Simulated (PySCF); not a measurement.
Molecule: `C1=C(C(F)(F)F)[C@H]1F`, C$_{4}$H$_{2}$F$_{4}$.

Bonds (- single, = double, # triple, : aromatic): F1-C2, C2-C3, C3=C4, C4-C5, C5-F6, C5-F7, C5-F8, C4-C2. C2 carries H9; C3 carries H10. Stereochemistry as in F[C@H]1C=C1C(F)(F)F.

Frames of a GFN2-xTB Langevin trajectory at 600 K; GIAO PBE0/pcSseg-1 shieldings in PySCF, gas phase, non-relativistic; equivalent atoms averaged within each frame.

Scale: ¹⁹F (170.95 ppm) against CFCl3; ¹³C (186.93 ppm), ¹H (31.72 ppm) against TMS (reference shieldings calculated alike). The references are static minima.

How do the shifts (ppm) fluctuate along the trajectory?

## Answers


```
         time (fs)  F6/F7/F8      F1     C3     C5     C4    C2    H10    H9
               250     -66.4  -186.8  152.4  124.6  124.4  73.2  10.64  6.13
               425     -87.2  -209.8  141.6  123.6  131.9  60.2   8.99  3.91
               625     -34.5  -149.2  149.5  141.2  150.0  80.2   9.40  7.27
               800     -79.3  -184.7  132.6  122.9  136.5  59.3   8.49  3.98
              1000     -67.7  -183.6  149.6  131.4  143.8  68.4   9.39  4.49
    mean of frames     -67.0  -182.8  145.1  128.7  137.3  68.3   9.38  5.16
standard deviation      20.1    21.7    8.1    7.7   10.0   8.8   0.80  1.48
```

5 frames give an uncertainty of the mean of about the standard deviation over 2.2 at best, since frames this close in time may not be independent; classical motion lacks zero-point vibration, and the reference would need the same averaging.

Time and hardware: 5 timed runs behind this (PBE0/pcSseg-1 NMR shielding; inputs of 10 atoms) needed 12 to 13 s of wall time each (median 12 s), on one thread of Intel Xeon Platinum 8488C. The hosts were shared with other jobs.
